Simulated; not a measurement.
Results at the PBE0-D4/def2-TZVP geometry: HOMO energy (ωB97M-V/def2-TZVPP) -9.88 eV; HOMO–LUMO gap (PBE0/def2-TZVPP) 6.15 eV; HOMO energy (B3LYP/def2-TZVPP) -7.52 eV.

Each molecule was computed in one conformer, which needn't be the lowest.

(1) Which molecule gave them?
A. `[NH2][Nb](=[O])([Cl])[Cl]`
B. `[CH3][Nb]([F])(=[S])[Cl]`
C. `[OH][Nb]([OH])([OH])=[S]`
D. `[OH][Nb](=[S])([Cl])[Cl]`

Answers

(1) C. The others give `[CH3][Nb]([F])(=[S])[Cl]`: -10.21, 5.29, -7.87; `[NH2][Nb](=[O])([Cl])[Cl]`: -11.03, 6.37, -8.53; `[OH][Nb](=[S])([Cl])[Cl]`: -10.26, 5.34, -7.94.

B3LYP here is the variant with VWN-RPA as its local correlation; programs differ in this.

Wall times of runs on species here: PBE0-D4/def2-TZVP vibrational analysis (4 runs), 63 s to 2.2 min each. They ran on 4 threads of various Arm Neoverse and Intel Xeon processors. Shared hosts; development build.
